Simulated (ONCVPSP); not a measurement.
# Ta (Z = 73): what ONCVPSP 4.0.1 does with a changed input

Command:

```bash
oncvpsp.x < Ta.dat > Ta.out
```

Input:

```
# ATOM AND REFERENCE CONFIGURATION
# atsym  z   nc   nv     iexc    psfile
  Ta 73.00    9    5        4      upf
#
#   n    l    f
    1    0    2.00
    2    0    2.00
    2    1    6.00
    3    0    2.00
    3    1    6.00
    3    2   10.00
    4    0    2.00
    4    1    6.00
    4    2   10.00
    4    3   14.00
    5    0    2.00
    5    1    6.00
    5    2    3.00
    6    0    2.00
#
# PSEUDOPOTENTIAL AND OPTIMIZATION
# lmax
    3
#
#   l,   rc,      ep,       ncon, nbas, qcut
    0    1.65    0.00    3    8    7.90
    1    2.00    0.00    3    7    6.20
    2    2.90    0.00    4    8    5.80
    3    1.05    0.00    1    8   14.90
#
# LOCAL POTENTIAL
# lloc, lpopt,  rc(5),   dvloc0
    4    1    0.95    0.00
#
# VANDERBILT-KLEINMAN-BYLANDER PROJECTORs
# l, nproj, debl
    0    2    0.80
    1    2    3.60
    2    2    2.00
    3    2    3.20
#
# MODEL CORE CHARGE
# icmod, fcfact, rcfact
    1    0.60    0.00
#
# LOG DERIVATIVE ANALYSIS
# epsh1, epsh2, depsh
   -4.00    5.00    0.02
#
# OUTPUT GRID
# rlmax, drl
    6.00    0.01
#
# TEST CONFIGURATIONS
# ncnf
    4
# nvcnf
#   n    l    f
    5
    4    3   14.00
    5    0    2.00
    5    1    6.00
    5    2    3.00
    6    0    1.00
#
    5
    4    3   14.00
    5    0    2.00
    5    1    6.00
    5    2    3.00
    6    0    0.00
#
    5
    4    3   14.00
    5    0    2.00
    5    1    6.00
    5    2    2.00
    6    0    0.00
#
    5
    4    3   14.00
    5    0    2.00
    5    1    5.00
    5    2    3.00
    6    0    2.00
#
```

This is an input that runs to its end, with one change: ncon of l = 3 set to 1. The unchanged file is no sound one. Note: no bound ghost flagged; GHOST(+) flagged for s at 61.5 eV.

Task: How does the run end?

Result: The program refuses the input: "test_data: must have 3 <= ncon <= 5, l= 3".

```
ONCVPSP  (Optimized Norm-Conservinng Vanderbilt PSeudopotential)
scalar-relativistic version 4.0.1

test_data: must have 3 <= ncon <= 5, l=   3
test_data: must have ncon+3 <= nbas <= ncon+5, l=   3
 for nproj=2
ERROR: test_data found   2 ERROR; stopping
```
